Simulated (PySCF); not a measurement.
# The second ionisation energy along group 16

All values are computed (PySCF 2.14, energy differences of UHF-based or UKS calculations, no spin-orbit coupling). Values in eV. The last column holds reference values (NIST; (s) semi-empirical, (t) theoretical, else measured). Unmarked ones compare directly (S terms, centres of terms, or small fine structure); those marked * lie between the lowest fine-structure levels and include a spin-orbit shift.

```
                            element                                   configurations     UHF  MP2 (valence)  SCS-MP2 (valence)  CCSD (valence)  CCSD(T) (valence)     PBE         reference
  O (aug-cc-pVQZ-DK, spin-free X2C)                      [He] 2s2 2p3 → [He] 2s2 2p2  34.565         35.241             34.974          35.057             35.069  35.267          35.121 *
  S (aug-cc-pVQZ-DK, spin-free X2C)                      [Ne] 3s2 3p3 → [Ne] 3s2 3p2  22.714         23.374             23.184          23.296             23.343  23.308          23.338 *
 Se (aug-cc-pVQZ-DK, spin-free X2C)            [Ar] 3d10 4s2 4p3 → [Ar] 3d10 4s2 4p2  20.839         21.383             21.230          21.340             21.375  21.299   21.196 ± 0.01 *
Po (aug-cc-pVQZ-DK3, spin-free X2C)  [Xe] 4f14 5d10 6s2 6p3 → [Xe] 4f14 5d10 6s2 6p2  17.486         17.876             17.763          17.880             17.903     n/a  19.3 ± 1.7 (s) *
```

Task: Fill in the row of Te (aug-cc-pVQZ-DK3, spin-free X2C) ([Kr] 4d10 5s2 5p3 → [Kr] 4d10 5s2 5p2).

Result: UHF 18.348; MP2 (valence) 18.812; SCS-MP2 (valence) 18.685; CCSD (valence) 18.789; CCSD(T) (valence) 18.821; PBE 18.750; reference 18.6 ± 0.4 * (eV).

For Po a determinant mixes LS terms or the coupling is close to jj, so these rows are model values.

"Valence" correlates the outer s and p shells and, in groups 3 to 12 and the f block, the outer d or f shell, open or full, or the next shell where the ion has no valence electron left; the wider scheme adds the next inner shell.
